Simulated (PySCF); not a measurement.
# A small calculation by hand: oscillator strength and radiative lifetime

C₂H₂BF₂N, SMILES FB1C=N[C@H]1F.

Coordinates come from a r2SCAN-D4/def2-SVP optimisation. The structure was generated by enumeration; whether it is a known compound was not checked.

TDDFT-ωB97X/def2-SVPD (PySCF) puts the first singlet state with f over 0.02 at 6.91 eV (vertical), with the transition dipole (0.272, -0.385, 0.340) in atomic units.

Question: Find the oscillator strength, the wavelength and the radiative lifetime that this transition would have in vacuum if emission retraced absorption.

Answer: 
|μ|² = 0.3378 au, so |μ| = 1.48 D. ΔE = 6.91/27.211 = 0.2539 hartree. f = (2/3) ΔE |μ|² = 0.057 (the program prints 0.057).
λ = 1239.84/6.91 = 179 nm; ν = 55733 cm⁻¹.
Einstein's coefficient A = 0.6670 ν² f s⁻¹ (ν in cm⁻¹) = 1.2e8 s⁻¹, so τ = 1/A = 8.4 ns. This state is S3; the lower singlets have f = 0.008, 0.007. The figure is the radiative limit of this one transition; relaxation, internal conversion, crossing to triplets and a medium change what is measured.
